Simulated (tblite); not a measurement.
Record of a relaxation.

Compound: C5H11NOSi2.
Atom-mapped SMILES: `[CH3:1][C:2]#[C:3][Si@@:4]1([OH:5])[CH2:6][CH2:7][SiH2:8][NH:9]1` (hydrogens: H10, H11, H12 on C1; H13 on O5; H14, H15 on C6; H16, H17 on C7; H18, H19 on Si8; H20 on N9)

Computed with GFN2-xTB (tblite), gas phase: L-BFGS steps from a force-field or distance-geometry start until the largest atomic force falls under 0.01 eV/Å. 4 of its 103 geometries are shown.

Step 0: E = -728.1696 eV, largest atomic force 3.297 eV/Å
```
atom  x, y, z in Å  |  force x, y, z in eV/Å
C1      3.896   -0.626    1.345   -0.779   0.056  -0.028
C2      2.503   -0.662    0.852    3.101   0.041   1.120
C3      1.385   -0.711    0.465   -2.630  -0.142  -0.849
Si4    -0.378   -0.754   -0.181    0.620  -2.094   1.239
O5     -0.825   -2.246   -0.742    0.095   0.312  -0.152
C6     -1.632   -0.022    1.041    0.294   0.024   0.194
C7     -2.576    0.847    0.202   -0.144   0.087   0.372
Si8    -1.535    1.464   -1.235   -0.690   1.280  -0.843
N9     -0.459    0.171   -1.607    0.751   1.256  -0.657
H10     4.372    0.306    1.049   -0.040   0.016  -0.060
H11     4.465   -1.460    0.941   -0.075  -0.032  -0.061
H12     3.914   -0.688    2.440   -0.117  -0.013  -0.233
H13    -0.874   -2.268   -1.708   -0.002  -0.159   0.538
H14    -2.170   -0.791    1.597    0.001   0.112   0.076
H15    -1.097    0.610    1.774   -0.280  -0.295  -0.258
H16    -3.009    1.658    0.812    0.044  -0.332  -0.254
H17    -3.404    0.237   -0.173    0.054   0.092   0.101
H18    -0.697    2.596   -0.832   -0.096   0.195   0.060
H19    -2.346    1.780   -2.432    0.186  -0.111   0.191
H20     0.461    0.570   -1.782   -0.293  -0.294  -0.496
```

Step 34: E = -728.6597 eV, largest atomic force 0.050 eV/Å
```
atom  x, y, z in Å  |  force x, y, z in eV/Å
C1      3.906   -0.656    1.370    0.008   0.002   0.003
C2      2.542   -0.762    0.902    0.024   0.026   0.005
C3      1.408   -0.829    0.503   -0.010   0.007   0.009
Si4    -0.317   -0.802   -0.156    0.004  -0.001  -0.038
O5     -0.738   -2.293   -0.672    0.007  -0.027   0.002
C6     -1.605   -0.038    1.010    0.002  -0.006   0.002
C7     -2.541    0.860    0.190    0.002   0.010  -0.021
Si8    -1.555    1.656   -1.227   -0.004   0.038  -0.003
N9     -0.417    0.375   -1.440   -0.023   0.031  -0.017
H10     4.324    0.296    1.040    0.032  -0.011   0.018
H11     4.511   -1.468    0.967   -0.013  -0.005  -0.001
H12     3.936   -0.698    2.459   -0.010  -0.006  -0.006
H13    -0.889   -2.450   -1.599    0.000  -0.003  -0.003
H14    -2.178   -0.787    1.556    0.003  -0.021   0.024
H15    -1.090    0.565    1.758    0.000   0.020   0.002
H16    -3.033    1.592    0.832    0.013  -0.005   0.001
H17    -3.337    0.244   -0.234    0.000   0.002  -0.017
H18    -0.921    2.923   -0.836   -0.001  -0.007   0.008
H19    -2.321    1.833   -2.466   -0.014  -0.008   0.004
H20     0.310    0.451   -2.130   -0.022  -0.035   0.028
```

Step 68: E = -728.6771 eV, largest atomic force 0.064 eV/Å
```
atom  x, y, z in Å  |  force x, y, z in eV/Å
C1      3.919   -0.697    1.422    0.026  -0.001   0.014
C2      2.564   -0.704    0.921   -0.005   0.005  -0.006
C3      1.434   -0.709    0.507    0.038  -0.002  -0.031
Si4    -0.265   -0.746   -0.207   -0.007   0.017   0.004
O5     -0.446   -2.287   -0.723    0.000   0.028   0.006
C6     -1.570   -0.025    0.973    0.002  -0.030   0.023
C7     -2.552    0.850    0.184   -0.016  -0.034   0.026
Si8    -1.609    1.684   -1.239    0.006   0.024   0.014
N9     -0.494    0.392   -1.503   -0.010  -0.003  -0.038
H10     4.418    0.226    1.131    0.014   0.023   0.002
H11     4.469   -1.542    1.010    0.016  -0.019  -0.003
H12     3.916   -0.773    2.508    0.006   0.002   0.032
H13    -1.022   -2.476   -1.457   -0.062  -0.014   0.005
H14    -2.100   -0.793    1.537   -0.037  -0.009   0.006
H15    -1.065    0.599    1.712    0.030  -0.017  -0.006
H16    -3.049    1.555    0.850   -0.008   0.043  -0.011
H17    -3.337    0.218   -0.232   -0.028  -0.019  -0.029
H18    -0.951    2.929   -0.824    0.010   0.030   0.014
H19    -2.397    1.903   -2.455   -0.023  -0.022  -0.007
H20     0.133    0.408   -2.287    0.049  -0.004  -0.017
```

Step 102: E = -728.6913 eV, largest atomic force 0.008 eV/Å
```
atom  x, y, z in Å  |  force x, y, z in eV/Å
C1      3.927   -0.695    1.442    0.000   0.002  -0.001
C2      2.588   -0.713    0.895    0.005  -0.004   0.002
C3      1.474   -0.734    0.439   -0.006  -0.002   0.001
Si4    -0.238   -0.735   -0.248   -0.002   0.001   0.003
O5     -0.454   -2.264   -0.781    0.000  -0.004   0.002
C6     -1.548   -0.049    0.950   -0.001   0.005  -0.002
C7     -2.537    0.833    0.176    0.001   0.001  -0.001
Si8    -1.613    1.695   -1.246   -0.001   0.001   0.001
N9     -0.455    0.443   -1.512   -0.003   0.000  -0.002
H10     4.429    0.232    1.167    0.001   0.000   0.000
H11     4.499   -1.537    1.053   -0.004   0.001   0.002
H12     3.886   -0.766    2.529   -0.001  -0.002  -0.004
H13    -1.246   -2.493   -1.262    0.002   0.002   0.001
H14    -2.077   -0.832    1.496    0.003   0.002  -0.006
H15    -1.047    0.560    1.702   -0.001   0.002  -0.004
H16    -3.034    1.534    0.848    0.003  -0.001  -0.002
H17    -3.325    0.205   -0.246    0.005  -0.005   0.003
H18    -0.998    2.966   -0.839   -0.003   0.001   0.005
H19    -2.425    1.875   -2.454   -0.004   0.000   0.003
H20     0.188    0.485   -2.282    0.007   0.000  -0.001
```

**Question.** Summarise the path.

**Answer.** The energy falls by 50.33 kJ/mol from step 0 to step 102; nine tenths of that is first reached at step 15. It rises by more than 0.2 meV at steps 1, 64 and 70. The largest force goes from 3.297 to 0.008 eV/Å. Among the bonds Si4–N9 changes most, from 1.701 to 1.741 Å; the atoms move by 0.268 Å rms after alignment.

What follows is the cost of the whole relaxation. The run took 1.7 s of wall time on an Arm Neoverse N1 with one thread, no GPU, on a shared host.
